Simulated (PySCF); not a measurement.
Compound: C₄H₈FGaS.
SMILES: `C#[C][GaH2-][S@+](C)CF`

Torsions of this conformer, `[CH:1]#[C:2][GaH2-:3][S@+:4]([CH3:5])[CH2:6][F:7]`: C2–Ga3–S4–C5 -85°, Ga3–S4–C6–F7 16°.

The closed-shell ground state was solved at several levels (PySCF, density fitting, gas phase). Isolated species at its GFN2-xTB geometry (one conformer only). The calculation is non-relativistic and has no spin–orbit coupling, an omission that weighs most on gallium.

```csv
level,basis functions,total energy (Eh),HOMO (eV),LUMO (eV),gap (eV),dipole (D)
PBE0/pcSseg-1,190,-2579.1070,-7.15,-0.20,6.95,5.45
PBE0/def2-SVPD,232,-2578.8114,-7.17,-0.41,6.76,5.30
```

Q: Estimate the row for B3LYP/def2-SVPD, a basis of 232 functions; the other rows only guide the guess.

A: Total energy -2579.5634 Eh, HOMO -6.93 eV, LUMO -0.64 eV, gap 6.29 eV, dipole 5.29 D.

Q: Over all these levels, which gives the widest orbital gap and which the narrowest?

A: PBE0/pcSseg-1 (global hybrid, 25 % exact exchange) has the widest, 6.95 eV, and B3LYP/def2-SVPD (global hybrid, 20 % exact exchange) the narrowest, 6.29 eV. Functional and basis both differ between the two, so the spread mixes both effects.

Q: How far do the dipole and the HOMO energy spread over the levels?

A: The dipole runs from 5.29 to 5.45 D (mean 5.34 D) and the HOMO from -7.17 to -6.93 eV.

Wall times with 15 atoms in the input: PBE0/pcSseg-1 NMR shielding, 33 s on one thread of Arm Neoverse V2; TDDFT PBE0/def2-SVPD, 48 s on one thread of Arm Neoverse V2; TDDFT B3LYP/def2-SVPD, 49 s on one thread (processor not recorded). The times give a sense of scale, and aren't a controlled comparison. Some hosts were shared with other jobs.
